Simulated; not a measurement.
Results of a calculation; reference values are marked as such.
Question: Species: Es VI. Configuration: [Rn] 5f8. Level of theory: scalar-relativistic Kohn-Sham, BLYP, spin-polarised, spherical densities, finite nucleus; open shells are filled with parallel spins first (spin-orbit coupling, left out, can overturn this in heavy ions); Fermi nuclear charge, rms radius 5.85 fm (estimated from 0.836 A^(1/3) + 0.57 fm) (a radial shooting solver on a logarithmic mesh with Libxc functionals). Some entries of the table are withheld. Estimate them.

orbital,occ.,eigenvalue (eV),<r^2> (bohr^2),<r> (bohr)
1s down,1,-139064.9,0.0002114,0.01220
1s up,1,-139064.9,0.0002114,0.01220
2s up,1,-26817.99,0.003125,0.05115
2s down,1,-26817.96,0.003125,0.05115
2p up,3,-21673.14,0.002916,0.04872
2p down,3,-21673.10,0.002916,0.04872
3s up,1,-6977.671,0.02005,0.1322
3s down,1,-6976.728,0.02005,0.1322
3p up,3,-5573.233,0.02219,0.1382
3p down,3,-5572.230,0.02218,0.1382
3d up,5,-4487.985,0.01861,0.1262
3d down,5,-4487.191,0.01860,0.1262
4s up,1,-1900.523,0.09106,0.2841
4s down,1,-1899.921,0.09107,0.2841
4p up,3,-1442.983,0.1086,0.3093
4p down,3,-1442.483,0.1086,0.3093
4d up,5,-1029.766,0.1175,0.3197
4d down,5,-1029.204,0.1174,0.3197
4f up,7,-609.3985,0.1117,0.3100
4f down,7,-608.4993,0.1116,0.3099
5s up,1,-487.5154,0.3729,0.5777
5s down,1,-484.6586,0.3713,0.5764
5p up,3,-341.1185,0.4792,0.6536
5p down,3,-337.5108,0.4771,0.6521
5d up,5,-199.8446,0.6408,0.7520
5d down,5,-195.7378,0.6394,0.7508
6s up,1,-120.3021,1.669,(1)
6s down,1,-117.0080,1.698,(2)
6p up,3,-82.5058,2.446,1.481
6p down,3,-80.1762,2.512,1.500
5f up,7,-69.3265,(3),(4)
5f down,1,-65.3752,(5),(6)

Answer: 
(1) 6s up <r> (bohr): 1.225
(2) 6s down <r> (bohr): 1.235
(3) 5f up <r^2> (bohr^2): 1.206
(4) 5f up <r> (bohr): 1.012
(5) 5f down <r^2> (bohr^2): 1.247
(6) 5f down <r> (bohr): 1.026

Timing: the run behind this took 0.43 s (wall time) on one thread (processor not recorded).
